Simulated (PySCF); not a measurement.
**`C[C@H]1CCC[AsH]C1`, C$_{6}$H$_{13}$As**

Geometry:
```json
{"atom": "C1", "x (Å)": "-2.247", "y (Å)": "-0.704", "z (Å)": "-0.336"}
{"atom": "C2", "x (Å)": "-0.916", "y (Å)": "-0.155", "z (Å)": "0.179"}
{"atom": "C3", "x (Å)": "0.238", "y (Å)": "-1.038", "z (Å)": "-0.297"}
{"atom": "C4", "x (Å)": "1.564", "y (Å)": "-0.704", "z (Å)": "0.380"}
{"atom": "C5", "x (Å)": "2.105", "y (Å)": "0.662", "z (Å)": "-0.014"}
{"atom": "As6", "x (Å)": "0.893", "y (Å)": "2.160", "z (Å)": "0.441"}
{"atom": "C7", "x (Å)": "-0.738", "y (Å)": "1.291", "z (Å)": "-0.267"}
{"atom": "H8", "x (Å)": "-2.399", "y (Å)": "-1.727", "z (Å)": "0.002"}
{"atom": "H9", "x (Å)": "-3.076", "y (Å)": "-0.099", "z (Å)": "0.025"}
{"atom": "H10", "x (Å)": "-2.266", "y (Å)": "-0.696", "z (Å)": "-1.424"}
{"atom": "H11", "x (Å)": "-0.938", "y (Å)": "-0.182", "z (Å)": "1.277"}
{"atom": "H12", "x (Å)": "0.346", "y (Å)": "-0.940", "z (Å)": "-1.381"}
{"atom": "H13", "x (Å)": "-0.010", "y (Å)": "-2.081", "z (Å)": "-0.081"}
{"atom": "H14", "x (Å)": "2.299", "y (Å)": "-1.473", "z (Å)": "0.118"}
{"atom": "H15", "x (Å)": "1.426", "y (Å)": "-0.741", "z (Å)": "1.466"}
{"atom": "H16", "x (Å)": "2.277", "y (Å)": "0.698", "z (Å)": "-1.095"}
{"atom": "H17", "x (Å)": "3.074", "y (Å)": "0.829", "z (Å)": "0.468"}
{"atom": "H18", "x (Å)": "0.663", "y (Å)": "1.691", "z (Å)": "1.860"}
{"atom": "H19", "x (Å)": "-1.609", "y (Å)": "1.881", "z (Å)": "0.036"}
{"atom": "H20", "x (Å)": "-0.689", "y (Å)": "1.338", "z (Å)": "-1.361"}
```

Level of theory: TDDFT CAM-B3LYP/def2-SVPD circular dichroism and optical rotation, one conformer, gas phase in PySCF. Geometry: GFN2-xTB.

The calculation is non-relativistic, which matters for the atoms heavier than Zn. States above about 7.9 eV (minus the energy of the highest occupied orbital) lie near or above the ionisation threshold and depend on the basis.

Task: Draw the ECD and absorption spectra from the lowest 12 states, each a Gaussian of half-width 0.35 eV at 1/e height.

Result: 
```
E (eV)  λ (nm)  Δε (L mol⁻¹ cm⁻¹)  ε (L mol⁻¹ cm⁻¹)
  5.79     214              -0.18               673
  5.89     211              -0.37              1440
  5.99     207              -0.67              2640
  6.09     204              -1.01              4120
  6.19     200              -1.27              5500
  6.29     197              -1.31              6330
  6.39     194              -0.98              6430
  6.49     191              -0.24              6070
  6.59     188              +0.91              5830
  6.69     185              +2.30              6130
  6.79     183              +3.68              6900
  6.89     180              +4.69              7620
  6.99     177              +5.04              7750
  7.09     175              +4.61              7120
  7.19     172              +3.45              6070
  7.29     170              +1.90              5080
  7.39     168              +0.78              4520
  7.49     166              +1.40              4470
  7.59     163              +4.75              4800
  7.69     161             +10.31              5290
  7.79     159             +15.65              5670
  7.89     157             +17.70              5690
  7.99     155             +14.80              5280
  8.09     153              +7.77              4540
  8.19     151              -0.67              3690
  8.29     150              -7.57              2870
```
Δε uses R in velocity form, ε uses f in length form. Only the states computed contribute, so the short-wavelength end is incomplete.

The PySCF run behind this (20 atoms in its input) took 3.1 min of wall time on one thread of Arm Neoverse V2, with a peak memory of 1.3 GiB. The host was shared with other jobs, which can slow a run.
